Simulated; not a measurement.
Initial-state core-level shifts of the lawrencium ion Lr2+ when its valence configuration changes from [Rn] 5f14 7s1. All-electron calculation, scalar-relativistic Kohn-Sham, PBEsol, spin-unpolarised, spherical densities, finite nucleus; Fermi nuclear charge, rms radius 5.95 fm (estimated from 0.836 A^(1/3) + 0.57 fm). Program: a radial shooting solver on a logarithmic mesh with Libxc functionals. Shifts are changes of the shell-averaged eigenvalues in eV (positive: less bound); the change of the density at the nucleus, which sets a Mossbauer isomer shift, is in e/bohr^3, on a base of 1.779e+07.

valence                3p       4d       4f      6s  density at nucleus
5f13 7s1 7p1      -10.679  -10.590  -10.631  -8.139                +347
5f13 7s2           -8.855   -8.763   -8.805  -6.313                +992
5f14 6d1           +1.562   +1.562   +1.559  +1.654                -607
5f13.5 6d0.5 7s1   -3.481   -3.443   -3.464  -2.243                +140
5f14 7p1           -1.853   -1.858   -1.857  -1.888                -594
5f12 6d2 7s1      -14.341  -14.129  -14.230  -8.772                +590
5f13 6d1 7s1       -7.032   -6.946   -6.992  -4.450                +286
5f13 6d1 7p1       -8.845   -8.763   -8.807  -6.273                -354
5f14 7s0.5 7p0.5   -0.933   -0.935   -0.935  -0.950                -294

Time and hardware: 10 timed runs behind this took 0.24 to 0.27 s of wall time each (median 0.25 s), on one thread of Arm Neoverse N1. The hosts were shared with other jobs.
